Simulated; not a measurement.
Input:

Input:
```yaml
crystal:
  periodic: [false, false, false]
  atoms:
    - {symbol: Sn, position_ang: [0.17068257, 0.21542416, 0.09247207]}
    - {symbol: O, position_ang: [1.50694485, -1.00880762, -0.60548252]}
    - {symbol: F, position_ang: [-1.04494135, -0.79635486, 1.33529394]}
    - {symbol: F, position_ang: [-1.24280171, 0.49627186, -1.31082095]}
basis:
  gaussian:
    orbitals: def2-TZVPD
hamiltonian:
  xc: {name: LC-wPBE}
total_charge: -1
magnetization: {spin_polarized: true, initial_magnetization: 1}
output: {forces: true}
```

Q: Predict the final energy.

A: -489.32870 Eh (LC-wPBE/def2-TZVPD). The basis has 176 functions.
